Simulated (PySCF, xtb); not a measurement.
CF3O2S, SMILES O=[S](=O)C(F)(F)F (connectivity only; charge and spin as stated), charge -1, multiplicity 1.

GFN2-xTB run with xtb 6.7.1 at its own geometry gives an orbital gap of 4.49 eV.

Coordinates come from a B3LYP-D3(BJ)/def2-SVPD optimisation. The spin state was assumed, not searched. The isomer is the one that the SMILES or the coordinates give; other isomers of the formula were not compared.

Task: What does HF/def2-SVPD (PySCF) give? (An estimate is asked for; the answer gives what the named calculation found.)

Result: gap 11.05 eV (levels -5.23 and 5.82 eV).
